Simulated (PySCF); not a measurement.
Ground-state electric properties of a mixed set of molecules.

All values: wB97X-D/def2-SVPD (PySCF) at GFN2-xTB geometries, gas phase, one conformer each. Core orbitals are frozen in the response; Δα² is half the sum of the squared differences of the principal polarisabilities.

(1) Rank by HOMO–LUMO gap, highest first.
A. `C1[SiH2]Oc2c1ncnn2`
B. `CCc1nc(C)cs1`
C. `c1cc(S)sc1`
D. `C#C[C@@H]1[C@@H](F)[Si@@H]1C#C`

(2) Rank by dipole moment, highest first.
A. `C#C[C@@H]1[C@@H](F)[Si@@H]1C#C`
B. `[CH:1]#[C:2]/[CH:3]=[C:4](/[F:5])[SiH2:6][C:7]#[CH:8]` with C3–C4–Si6–C7 -72°
C. `CN(C)c1cccs1`
D. `c12O[SiH2]Cc2ncnn1`
E. `[CH3:1][CH2:2][c:3]1[n:4][c:5]([CH3:6])[cH:7][s:8]1` with C1–C2–C3–N4 112° (2-ethyl-4-methylthiazole)
F. `[SH:1][c:2]1[cH:3][cH:4][cH:5][s:6]1` with H–S1–C2–C3 -179° (2-thiophenethiol)

(3) Rank by mean static polarisability, lowest first.
A. `Sc1cccs1`
B. `c1nnc2c(n1)C[SiH2]O2`
C. `s1c(CC)nc(C)c1`
D. `CN(C)c1cccs1`

Results:

(1) B (9.64 eV), D (9.39 eV), C (9.02 eV), A (8.50 eV).

(2) D (5.00 D), A (2.35 D), C (1.85 D), B (1.47 D), F (0.88 D), E (0.70 D).

(3) A (12.33 Å³), B (13.03 Å³), C (13.98 Å³), D (14.44 Å³).

All values together:

```json
{"SMILES": "C#C/C=C(/F)[SiH2]C#C", "formula": "C6H5FSi", "μ (D)": "1.47", "HOMO (eV)": "-8.95", "LUMO (eV)": "0.34", "α (Å³)": "13.90", "Δα (Å³)": "4.86", "electrons": "64", "α per electron (Å³)": "0.217"}
{"SMILES": "CN(C)c1cccs1", "formula": "C6H9NS", "μ (D)": "1.85", "HOMO (eV)": "-7.14", "LUMO (eV)": "1.80", "α (Å³)": "14.44", "Δα (Å³)": "7.35", "electrons": "68", "α per electron (Å³)": "0.212"}
{"SMILES": "c1nnc2c(n1)C[SiH2]O2", "formula": "C4H5N3OSi", "μ (D)": "5.00", "HOMO (eV)": "-8.74", "LUMO (eV)": "-0.24", "α (Å³)": "13.03", "Δα (Å³)": "7.35", "electrons": "72", "α per electron (Å³)": "0.181"}
{"SMILES": "CCc1nc(C)cs1", "formula": "C6H9NS", "μ (D)": "0.70", "HOMO (eV)": "-8.47", "LUMO (eV)": "1.17", "α (Å³)": "13.98", "Δα (Å³)": "6.12", "electrons": "68", "α per electron (Å³)": "0.206"}
{"SMILES": "C#C[C@@H]1[C@@H](F)[Si@@H]1C#C", "formula": "C6H5FSi", "μ (D)": "2.35", "HOMO (eV)": "-8.70", "LUMO (eV)": "0.69", "α (Å³)": "13.98", "Δα (Å³)": "5.61", "electrons": "64", "α per electron (Å³)": "0.218"}
{"SMILES": "Sc1cccs1", "formula": "C4H4S2", "μ (D)": "0.88", "HOMO (eV)": "-7.97", "LUMO (eV)": "1.05", "α (Å³)": "12.33", "Δα (Å³)": "6.79", "electrons": "60", "α per electron (Å³)": "0.206"}
```

Conformers: `[CH:1]#[C:2]/[CH:3]=[C:4](/[F:5])[SiH2:6][C:7]#[CH:8]` with C3–C4–Si6–C7 -72°; `[CH3:1][CH2:2][c:3]1[n:4][c:5]([CH3:6])[cH:7][s:8]1` with C1–C2–C3–N4 112°; `[SH:1][c:2]1[cH:3][cH:4][cH:5][s:6]1` with H–S1–C2–C3 -179°.

Question: How closely does the mean polarisability follow the number of electrons in this set?

Answer: The correlation coefficient is 0.32; α per electron runs from 0.181 to 0.218 Å³.

Run times: 6 timed runs behind this (TDDFT wB97X-D/def2-SVPD; inputs of 10 to 17 atoms) needed 26 s to 1.8 min of wall time each (median 45 s), on one thread of various Arm Neoverse and Intel Xeon processors (where recorded). Some hosts were shared with other jobs, which can slow a run.
